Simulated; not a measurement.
Compare A (`CB[C@@H]1O[C@@H]1N`) with its isomer B (`C/N=C(\C)BO`).

Calculated with an electronic-structure code (gas phase, PBE0-D4/def2-TZVP geometries, no zero-point term in ΔE). CCSD(T)/CBS is the MP2 limit (def2-TZVPP, def2-QZVPP) plus CCSD(T) − MP2 in def2-TZVPP, frozen cores. DFT in def2-TZVPP. One conformer a species, not always the lowest. Close contacts that the SMILES don't draw, and that count in the energies: N···B 1.74 Å in `CB[C@@H]1O[C@@H]1N`.

Problem. Which is lower in electronic energy at CCSD(T)/CBS, and by how much? (Estimate.)

Solution. The calculation gave: B, by 46.5 kcal/mol.

Problem. Give E(B) − E(A) in kcal/mol with B2PLYP, HF/def2-TZVPP, CCSD/def2-TZVPP, CCSD(T)/def2-SVP, BLYP-D4, r2SCAN-D4, PBE-D4. (An estimate is asked.)

Solution. The calculation gave: B2PLYP -49.2, HF/def2-TZVPP -56.8, CCSD/def2-TZVPP -46.9, CCSD(T)/def2-SVP -47.9, BLYP-D4 -51.2, r2SCAN-D4 -43.7, PBE-D4 -41.3. None reverses the order clearly.

Problem. Does the order hold for the free energy at 298.15 K (harmonic terms from PBE0-D4)? (Estimate.)

Solution. The program gave: Yes: G(B) − G(A) = -49.4 kcal/mol, for one conformer each.

Largest T1 diagnostic: 0.012.

At CCSD(T), def2-SVP lies −1.5 kcal/mol from the extrapolated value and def2-TZVPP +0.4 kcal/mol. In def2-TZVPP, CCSD(T) changes the Hartree–Fock value by +10.7 kcal/mol (the triples alone add +0.8 kcal/mol) and MP2 changes it by +12.5 kcal/mol.

Wall times of runs on species here (14 atoms): BLYP-D4/def2-TZVPP single point (2 runs), 2.8 to 4 s each; r2SCAN-D4/def2-TZVPP single point (2 runs), 6.5 s each; PBE0-D4/def2-TZVP relaxation (2 runs), 34 to 39 s each; CCSD(T)/def2-TZVPP single point (2 runs), 11 to 17 min each. They ran on 4 threads of Arm Neoverse V2 or Intel Xeon Platinum 8375C. The hosts were shared with other jobs. The program was a development build.
